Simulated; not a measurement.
Input (B3LYP-D3(BJ)/def2-TZVP) for NaF held in the triplet state, an excited state (the ground state is the ionic closed-shell singlet):

Input:
```yaml
crystal:
  periodic: [false, false, false]
  atoms:
    - {symbol: Na, position_ang: [-0.48385926, -0.35372340, -0.66263815]}
    - {symbol: F, position_ang: [0.48782146, 0.41741851, 0.61984362]}
basis:
  gaussian:
    orbitals: def2-TZVP
hamiltonian:
  xc: b3lyp
  dispersion: d3bj
magnetization: {spin_polarized: true, initial_magnetization: 2}
relax: {f_tol: 0.002, max_steps: 150}
```

End of the output:

```
mean field evaluation 128: about -7131.0510 eV, gradient 6.4e-6 eV
mean field -7131.05097566 eV, -262.0612897556 hartree, gradient 6.4e-6 eV, S^2 2.001613; 0 other end points of the search recorded, 0 dependent functions left out
the calculation of the forces begins
reference -7131.05120477 eV, -262.0612981752 hartree; 11, 9 occupied and 52, 54 virtual orbitals, 433 factors
relax step  10: F+E_penalty+E_count = -7131.07443741 eV  Δ(F+E_penalty+E_count) = -2.288e-6 eV  max|allowed force component| = 1.908e-5 eV/Å  Δτ_max = 0.0046 Å  (30 SCF iters, accepted)
integrals: 0.01 GiB planned
433 factors; their error is unknown
mean field: 0.16 GiB planned
mean field -7131.05097566 eV, -262.0612897556 hartree, gradient 6.4e-6 eV, S^2 2.001613; 2 other end points of the search recorded, 0 dependent functions left out
the calculation of the forces begins
reference -7131.05120477 eV, -262.0612981752 hartree; 11, 9 occupied and 52, 54 virtual orbitals, 433 factors
Total energy: -7131.07466652 eV, -262.0621603787 hartree
Atom 0 at    -0.960096    -0.731672    -1.291203 Å, force    -0.000014    -0.000011    -0.000019 eV/Å
Atom 1 at     0.964058     0.795368     1.248409 Å, force     0.000014     0.000011     0.000019 eV/Å
Dipole moment:     0.050670     0.040212     0.066877 e Å
```
